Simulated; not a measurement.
Ta(NSiMe3)Cl3 (C₃H₉Cl₃NSiTa), relaxed as a singlet with RKS PBE0-D4/def2-SVP, starting from the GFN2-xTB geometry. Force threshold 0.03 eV/Å.

In the def2 sets Ta takes a core potential; there is no spin–orbit coupling. The relaxation made no stability test and no search for a lower SCF solution.

Start:

Cartesian coordinates in Å:
```
Ta 0.068 -2.935 0.297
N 0.038 -1.149 0.116
Si -0.008 0.579 -0.058
C 0.733 1.349 1.526
C -1.837 1.089 -0.281
C 1.026 1.042 -1.597
H 1.766 1.044 1.660
H 0.709 2.434 1.486
H 0.180 1.035 2.405
H -1.936 2.164 -0.386
H -2.263 0.625 -1.165
H -2.432 0.779 0.572
H 2.057 0.721 -1.483
H 0.630 0.566 -2.488
H 1.026 2.115 -1.762
Cl -0.575 -4.024 -1.541
Cl -1.270 -3.686 1.917
Cl 2.089 -3.748 0.782
```

Problem. Estimate the energy that the relaxation releases and the steps that it takes.

Solution. 0.42 eV, in 5 steps; 28 s on 4 threads of Intel Xeon 6975P-C on a shared host. No frequencies were taken in this run, so the end may be a saddle point.

Problem. Does the start keep its bonding?

Solution. By distances, no bond broke or formed. The bond that changes most is Ta1–Cl18, from 2.23 to 2.31 Å (atoms count from 1).

Problem. Predict the relaxed structure.

Solution. 
```csv
atom,x (Å),y (Å),z (Å)
Ta1,0.071,-2.948,0.297
N2,0.039,-1.209,0.122
Si3,-0.010,0.552,-0.056
C4,0.719,1.293,1.502
C5,-1.805,1.042,-0.272
C6,1.007,0.992,-1.566
H7,1.761,0.966,1.642
H8,0.710,2.394,1.453
H9,0.143,0.987,2.389
H10,-1.903,2.134,-0.384
H11,-2.236,0.568,-1.168
H12,-2.403,0.733,0.599
H13,2.051,0.662,-1.445
H14,0.599,0.511,-2.468
H15,1.010,2.082,-1.731
Cl16,-0.627,-3.809,-1.724
Cl17,-1.381,-3.445,2.018
Cl18,2.253,-3.505,0.791
```
Bond lengths: 3 × C–Si 1.87 Å; 3 × Cl–Ta 2.31 Å; 1 × N–Ta 1.75 Å; 1 × N–Si 1.77 Å; 9 × C–H 1.10 Å.
